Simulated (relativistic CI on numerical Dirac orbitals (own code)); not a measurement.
**Line list: Electric-dipole lines, Ds⁵³⁺**

Computed by Dirac-Coulomb-Breit CI, separate exchange-only KLI orbitals for each configuration, QED by a radiative potential, unscaled Slater integrals (own radial code, finite nucleus).

CI space (outside the closed core [Ar] 3d10): 4s2.4p6.4d10.4f11, 4s2.4p6.4d9.4f12, 4s2.4p6.4d10.4f10.5s, 4s2.4p6.4d8.4f13, 4s2.4p6.4d10.4f9.5s2, 4s2.4p5.4d10.4f12, 4s2.4p6.4d10.4f10.5p, 4s2.4p6.4d10.4f9.5s.5p, 4s2.4p6.4d9.4f11.5s, 4s2.4p6.4d10.4f10.5d, 4s2.4p4.4d10.4f13, 4s2.4p6.4d9.4f10.5s2, 4s.4p6.4d10.4f12, 4s2.4p6.4d10.4f9.5p2, 4s2.4p5.4d9.4f13, 4s2.4p6.4d10.4f10.6s, 4p6.4d10.4f13, 4s.4p6.4d9.4f13, 4s.4p5.4d10.4f13, 4s.4p6.4d10.4f11.5s, 4p6.4d10.4f12.5s, 4p6.4d10.4f12.5p, 4p6.4d10.4f11.5s2. Levels of other configurations are missing.

| λ vac (nm) | Lower | Upper | A (s⁻¹) | gf | Branching (%) |
| --- | --- | --- | --- | --- | --- |
| 2.0788 | 4s2.4p6.4d10.4f11 4I°_13/2 [7] | 4s2.4p6.4d9.4f12 2I_13/2 [382] | 1.50e+12 | 1.36e+00 | 16.3 |
| 2.0925 | 4s2.4p6.4d10.4f11 4G°_11/2 [9] | 4s2.4p6.4d9.4f12 4F_9/2 [385] | 1.79e+12 | 1.17e+00 | 24.6 |
| 2.0956 | 4s2.4p6.4d10.4f11 4I°_13/2 [7] | 4s2.4p6.4d9.4f12 4H_11/2 [378] | 3.71e+12 | 2.93e+00 | 48.0 |
| 2.1016 | 4s2.4p6.4d10.4f11 2I°_11/2 [17] | 4s2.4p6.4d9.4f12 2G_9/2 [398] | 5.44e+12 | 3.60e+00 | 62.5 |
| 2.1059 | 4s2.4p6.4d10.4f11 2H°_9/2 [8] | 4s2.4p6.4d9.4f12 2G_7/2 [381] | 3.26e+12 | 1.74e+00 | 42.4 |
| 2.1085 | 4s2.4p6.4d10.4f11 2K°_15/2 [11] | 4s2.4p6.4d9.4f12 2I_13/2 [382] | 6.48e+12 | 6.05e+00 | 70.3 |
| 2.1132 | 4s2.4p6.4d10.4f11 4F°_7/2 [10] | 4s2.4p6.4d9.4f12 2G_7/2 [381] | 2.40e+12 | 1.28e+00 | 31.1 |
| 2.1163 | 4s2.4p6.4d10.4f11 2D°_5/2 [14] | 4s2.4p6.4d9.4f12 4P_5/2 [383] | 2.88e+12 | 1.16e+00 | 39.2 |
| 2.1208 | 4s2.4p6.4d10.4f11 4G°_11/2 [9] | 4s2.4p6.4d9.4f12 4H_11/2 [378] | 2.51e+12 | 2.03e+00 | 32.4 |
| 2.1317 | 4s2.4p6.4d10.4f11 4D°_7/2 [20] | 4s2.4p6.4d9.4f12 4F_9/2 [385] | 2.35e+12 | 1.60e+00 | 32.4 |
| 2.3843 | 4s2.4p6.4d10.4f11 4I°_15/2 [1] | 4s2.4p6.4d9.4f12 4H_13/2 [123] | 7.74e+12 | 9.23e+00 | 95.3 |
| 2.3936 | 4s2.4p6.4d10.4f11 2H°_11/2 [3] | 4s2.4p6.4d9.4f12 2G_9/2 [133] | 5.51e+12 | 4.73e+00 | 84.9 |
| 2.3937 | 4s2.4p6.4d10.4f11 4I°_13/2 [7] | 4s2.4p6.4d9.4f12 2I_13/2 [219] | 9.17e+11 | 1.10e+00 | 16.1 |
| 2.4108 | 4s2.4p6.4d10.4f11 2H°_9/2 [8] | 4s2.4p6.4d9.4f12 2G_7/2 [227] | 2.77e+12 | 1.93e+00 | 50.2 |
| 2.4185 | 4s2.4p6.4d10.4f11 4I°_13/2 [7] | 4s2.4p6.4d9.4f12 4H_11/2 [203] | 4.13e+12 | 4.34e+00 | 72.7 |
| 2.4189 | 4s2.4p6.4d10.4f11 4G°_9/2 [13] | 4s2.4p6.4d9.4f12 4F_7/2 [239] | 3.79e+12 | 2.66e+00 | 70.8 |
| 2.4194 | 4s2.4p6.4d10.4f11 2K°_15/2 [11] | 4s2.4p6.4d9.4f12 2K_15/2 [230] | 8.64e+11 | 1.21e+00 | 19.4 |
| 2.4197 | 4s2.4p6.4d10.4f11 4G°_11/2 [9] | 4s2.4p6.4d9.4f12 4F_9/2 [225] | 4.27e+12 | 3.75e+00 | 70.1 |
| 2.4212 | 4s2.4p6.4d10.4f11 2G°_9/2 [2] | 4s2.4p6.4d9.4f12 2F_7/2 [122] | 5.36e+12 | 3.77e+00 | 92.4 |
| 2.4230 | 4s2.4p6.4d10.4f11 2F°_7/2 [6] | 4s2.4p6.4d9.4f12 2D_5/2 [157] | 4.57e+12 | 2.41e+00 | 77.3 |
| 2.4266 | 4s2.4p6.4d10.4f11 2I°_11/2 [17] | 4s2.4p6.4d9.4f12 2H_9/2 [241] | 2.53e+12 | 2.23e+00 | 51.3 |
| 2.4266 | 4s2.4p6.4d10.4f11 4F°_7/2 [10] | 4s2.4p6.4d9.4f12 2F_5/2 [224] | 2.82e+12 | 1.50e+00 | 57.3 |
| 2.4302 | 4s2.4p6.4d10.4f11 2D°_5/2 [5] | 4s2.4p6.4d9.4f12 2P_3/2 [138] | 4.35e+12 | 1.54e+00 | 72.9 |
| 2.4319 | 4s2.4p6.4d10.4f11 4D°_7/2 [20] | 4s2.4p6.4d9.4f12 4P_5/2 [244] | 5.49e+12 | 2.92e+00 | 88.6 |
| 2.4332 | 4s2.4p6.4d10.4f11 2K°_15/2 [11] | 4s2.4p6.4d9.4f12 2I_13/2 [219] | 4.09e+12 | 5.08e+00 | 71.9 |
| 2.4354 | 4s2.4p6.4d10.4f11 2H°_9/2 [8] | 4s2.4p6.4d9.4f12 2H_9/2 [214] | 8.97e+11 | 7.97e-01 | 23.2 |
| 2.4374 | 4s2.4p6.4d10.4f11 2D°_5/2 [14] | 4s2.4p6.4d9.4f12 2P_3/2 [229] | 3.48e+12 | 1.24e+00 | 67.7 |
| 2.4431 | 4s2.4p6.4d10.4f11 2I°_13/2 [16] | 4s2.4p6.4d9.4f12 2I_11/2 [235] | 2.46e+12 | 2.65e+00 | 54.5 |
| 2.4521 | 4s2.4p6.4d10.4f11 4G°_11/2 [9] | 4s2.4p6.4d9.4f12 4H_11/2 [203] | 1.02e+12 | 1.11e+00 | 18.0 |
| 2.4559 | 4s2.4p6.4d10.4f11 2G°_9/2 [2] | 4s2.4p6.4d9.4f12 2G_9/2 [109] | 4.03e+12 | 3.64e+00 | 90.2 |
| 2.4596 | 4s2.4p6.4d10.4f11 2L°_17/2 [18] | 4s2.4p6.4d9.4f12 2K_15/2 [230] | 3.29e+12 | 4.78e+00 | 73.9 |
| 2.4648 | 4s2.4p6.4d10.4f11 2F°_7/2 [6] | 4s2.4p6.4d9.4f12 2F_7/2 [125] | 2.85e+12 | 2.07e+00 | 77.0 |
| 2.4697 | 4s2.4p6.4d10.4f11 4I°_11/2 [24] | 4s2.4p6.4d9.4f12 2H_9/2 [264] | 2.10e+12 | 1.92e+00 | 56.8 |
| 2.4775 | 4s2.4p6.4d10.4f11 2P°_3/2 [4] | 4s2.4p6.4d9.4f12 2P_3/2 [108] | 2.75e+12 | 1.01e+00 | 69.4 |
| 2.4932 | 4s2.4p6.4d10.4f11 2H°_11/2 [3] | 4s2.4p6.4d9.4f12 2H_11/2 [94] | 3.24e+12 | 3.62e+00 | 94.8 |
| 2.4996 | 4s2.4p6.4d10.4f11 4I°_15/2 [1] | 4s2.4p6.4d9.4f12 4I_15/2 [66] | 2.68e+12 | 4.02e+00 | 97.4 |
| 2.5044 | 4s2.4p6.4d10.4f11 2L°_17/2 [18] | 4s2.4p6.4d9.4f12 2L_17/2 [201] | 1.07e+12 | 1.82e+00 | 94.3 |
| 2.5059 | 4s2.4p6.4d10.4f11 2L°_15/2 [31] | 4s2.4p6.4d9.4f12 4K_13/2 [286] | 1.76e+12 | 2.32e+00 | 67.6 |
| 2.5206 | 4s2.4p6.4d10.4f11 2I°_13/2 [16] | 4s2.4p6.4d9.4f12 2I_13/2 [186] | 2.04e+12 | 2.72e+00 | 75.7 |
| 2.5214 | 4s2.4p6.4d10.4f11 4I°_13/2 [7] | 4s2.4p6.4d9.4f12 2I_13/2 [129] | 8.52e+11 | 1.14e+00 | 76.2 |
| 2.5297 | 4s2.4p6.4d10.4f11 2H°_9/2 [8] | 4s2.4p6.4d9.4f12 4G_9/2 [141] | 1.19e+12 | 1.14e+00 | 48.8 |
| 2.5542 | 4s2.4p6.4d10.4f11 2P°_3/2 [4] | 4s2.4p6.4d9.4f12 2D_5/2 [64] | 1.47e+12 | 8.60e-01 | 90.9 |
| 2.5573 | 4s2.4p6.4d10.4f11 2K°_15/2 [11] | 4s2.4p6.4d9.4f12 4K_15/2 [134] | 6.05e+11 | 9.50e-01 | 74.0 |
| 2.5636 | 4s2.4p6.4d10.4f11 2D°_5/2 [5] | 4s2.4p6.4d9.4f12 2F_7/2 [84] | 1.13e+12 | 8.90e-01 | 94.3 |
| 2.5758 | 4s2.4p6.4d10.4f11 2G°_9/2 [2] | 4s2.4p6.4d9.4f12 4G_11/2 [57] | 6.47e+11 | 7.72e-01 | 82.7 |

Terms are leading LS components. Brackets give the number of a level in order of energy, since labels repeat. The list gives strong lines, with weight on those to low levels, without lines whose two gauges differ by over a factor of 2.5, among the lowest 400 of 9927 levels, so that lines to higher ones, which can be the strongest, are missing. Levels whose partners in the same complex of configurations lie outside the list can be far off, and so can their lines. Rates are taken at the computed energies, electric ones in the length gauge.

At this charge energies of transitions that change n are usually good to better than 1 %, and those within a shell (Δn = 0) to a few per cent.

LS names give the leading component of a level, which can be under half, so a name can repeat, a term be missing and a line seem to break the LS rules.

Run time: the calculation behind this took 23 s of wall time on one thread (processor not recorded).
